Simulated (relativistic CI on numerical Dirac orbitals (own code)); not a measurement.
**Level scheme of At¹¹⁺**

Computed by Dirac-Coulomb-Breit CI, orbitals from a KLI potential per configuration, QED by a radiative potential, unscaled Slater integrals (own radial code, finite nucleus).

Configuration list (outside the closed core [Kr] 4d10 4f14): 5s²5p⁶5d⁶, 5s²5p⁶5d⁵6s, 5s²5p⁶5d⁵5f, 5s²5p⁵5d⁷, 5s²5p⁶5d⁴6s², 5s²5p⁶5d⁵6p, 5s²5p⁴5d⁸, 5s²5p⁶5d⁵5g, 5s²5p⁶5d⁴6s6p, 5s5p⁶5d⁷, 5s²5p⁶5d⁵6d, 5s²5p⁶5d⁵7s, 5s²5p⁶5d⁵7p, 5p⁶5d⁸, 5s5p⁵5d⁸, 5s5p⁶5d⁵6s². Levels of other configurations are missing.

The lowest level is 5s²5p⁶5d⁶ ⁵D4, with 56 % of that term; Hund's rules for 5s²5p⁶5d⁶ give ⁵D with J = 4, in agreement.

```tsv
No.	Configuration	Term	J	E (cm⁻¹)	%	Next component (%)	Landé g	Lifetime (s)
1	5s²5p⁶5d⁶	⁵D	4	0.0	56	31 ³F	1.356	
2	5s²5p⁶5d⁶	³P	2	9236.5	43	28 ⁵D	1.367	1.02e+03
3	5s²5p⁶5d⁶	⁵D	0	24252.0	41	37 ³P		2.97e+01
4	5s²5p⁶5d⁶	⁵D	3	26591.8	80	13 ³F	1.427	1.77e-03
5	5s²5p⁶5d⁶	⁵D	1	31960.1	65	26 ³P	1.406	2.01e-03
6	5s²5p⁶5d⁶	⁵D	4	35734.2	30	23 ³H	1.127	1.26e-03
7	5s²5p⁶5d⁶	³G	5	47128.4	57	43 ³H	1.128	5.85e-03
8	5s²5p⁶5d⁶	³H	6	48653.3	76	24 ¹I	1.125	1.87e+01
9	5s²5p⁶5d⁶	³F	2	52388.4	50	28 ¹D	0.934	1.47e-03
10	5s²5p⁶5d⁶	³F	3	53990.2	35	31 ³G	1.037	1.56e-03
11	5s²5p⁶5d⁶	⁵D	2	61487.4	48	21 ³P	1.309	6.67e-04
12	5s²5p⁶5d⁶	³D	1	68503.0	57	34 ³P	0.930	1.63e-03
13	5s²5p⁶5d⁶	³P	0	69580.5	55	31 ⁵D		5.61e-04
14	5s²5p⁶5d⁶	³G	4	70038.6	43	27 ¹G	1.018	5.14e-03
15	5s²5p⁶5d⁶	³D	2	71245.3	43	34 ³P	1.241	1.30e-03
16	5s²5p⁶5d⁶	¹S	0	72323.5	43	38 ³P		1.26e-03
17	5s²5p⁶5d⁶	³F	3	76694.5	47	25 ¹F	1.124	1.74e-03
18	5s²5p⁶5d⁶	³F	4	77677.6	43	35 ³H	1.094	5.65e-04
19	5s²5p⁶5d⁶	¹F	3	83499.6	37	27 ³D	1.164	6.94e-04
20	5s²5p⁶5d⁶	³H	5	83724.0	57	42 ³G	1.103	1.18e-03
21	5s²5p⁶5d⁶	³G	3	89371.9	53	37 ³F	0.928	9.70e-04
22	5s²5p⁶5d⁶	¹I	6	91659.0	76	24 ³H	1.040	1.50e-03
23	5s²5p⁶5d⁶	³P	1	96724.2	66	34 ³D	1.162	8.58e-04
24	5s²5p⁶5d⁶	¹D	2	100122.8	40	31 ³P	1.061	7.63e-04
25	5s²5p⁶5d⁶	¹G	4	101327.8	60	26 ³F	1.060	1.00e-03
26	5s²5p⁶5d⁶	³P	1	112032.4	73	27 ⁵D	1.499	2.11e-04
27	5s²5p⁶5d⁶	³F	2	114130.1	79	9 ³D	0.792	5.25e-04
28	5s²5p⁶5d⁶	³F	4	118313.5	66	16 ¹G	1.165	5.70e-04
29	5s²5p⁶5d⁶	¹G	4	136357.0	63	16 ³F	1.025	3.30e-04
30	5s²5p⁶5d⁶	³P	2	139780.5	53	21 ¹D	1.283	3.46e-04
```

Energies count from the lowest computed level; lifetimes are radiative, by E1, M1, E2, M2 decay to levels of this space only.

The mean weight of the leading LS term, summed over parents, in these 30 levels is 54 %, and that of the leading jj configuration (from the same eigenvectors) 81 %, so jj coupling describes them better and the LS labels are nominal.

At this charge energies of transitions that change n are usually good to better than 1 %, and those within a shell (Δn = 0) to a few per cent. Terms inside the open d or f shell come out 10 to 20 % too wide with unscaled integrals. Levels and lines within the n = 5 or 6 shells can be off by up to 10 % or somewhat more, and those that change n by about 2 %, since core polarisation is missing.

LS names give the leading component of a level, which can be under half, so a name can repeat, a term be missing and a line seem to break the LS rules.

Timing: the run behind this needed 2.6 s of wall time on one thread (processor not recorded).
